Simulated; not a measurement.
The same hydrogenolysis along the group B, Al, Ga, In.

Calculated with an electronic-structure code (gas phase, PBE0-D4/def2-TZVP geometries, no zero-point term in ΔE). CCSD(T)/CBS adds triple-zeta CCSD(T) − MP2 to the extrapolated MP2 energy (def2 sets, frozen cores). This one scheme is used for every species. DFT in def2-TZVPP. Elements past krypton have def2 core potentials. For Ga, In outer-core shells are correlated without core-valence functions, which leaves a few kJ/mol of doubt a bond. Scalar relativity is left out up to krypton. One conformer a species, not always the lowest.

| reaction | RPA@PBE/def2-TZVPP (kJ/mol) |
| --- | --- |
| `CB(N)Cl` + H₂ → `CBCl` + NH₃ | 105 |
| `[CH3][Al]([NH2])[Cl]` + H₂ → `[CH3][AlH][Cl]` + NH₃ | 74 |
| `[CH3][Ga]([NH2])[Cl]` + H₂ → `[CH3][GaH][Cl]` + NH₃ | 28 |
| `[CH3][In]([NH2])[Cl]` + H₂ → `[CH3][InH][Cl]` + NH₃ | -6 |

Give the CCSD(T)/CBS values in the same order. (An estimate is asked.)

The calculation gave: 110, 80, 33, -1 kJ/mol.

Largest T1 diagnostic: 0.013, for `[CH3][In]([NH2])[Cl]`.

Wall-clock times of runs on species here: PBE0-D4/def2-TZVP vibrational analysis (10 runs), 0.15 s to 2.3 min each. They ran on 2 to 4 threads of AMD EPYC 7R13 or Arm Neoverse V2 (where recorded). Some shared hosts; development build.
